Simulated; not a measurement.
Family: Si29H36 with surface Si-H replaced by Si-NH2. All species are isolated molecules in the gas phase. Each species was relaxed from one start; no search for lower structures was made at this level.

Computed with PBE-D3(BJ)/def2-SVP. All candidates: neutral, multiplicity 1.

The vertical ionisation energy (Delta-SCF) is 6.77 eV, the LUMO is -2.25 eV and the HOMO comes out as -5.44 eV.

Name which member has these values.
A) Si29H34(NH2)2 nanodot, groups spread as far apart as possible
B) Si29H32(NH2)4 nanodot, groups spread as far apart as possible
C) Si29H35(NH2)1 nanodot, groups spread as far apart as possible
D) Si29H27(NH2)9 nanodot, groups spread as far apart as possible

B, Si29H32(NH2)4 nanodot, groups spread as far apart as possible. The others give Si29H27(NH2)9 nanodot, groups spread as far apart as possible: 6.38 eV, -2.18 eV, -4.95 eV; Si29H35(NH2)1 nanodot, groups spread as far apart as possible: 7.27 eV, -2.38 eV, -5.64 eV; Si29H34(NH2)2 nanodot, groups spread as far apart as possible: 7.00 eV, -2.35 eV, -5.52 eV
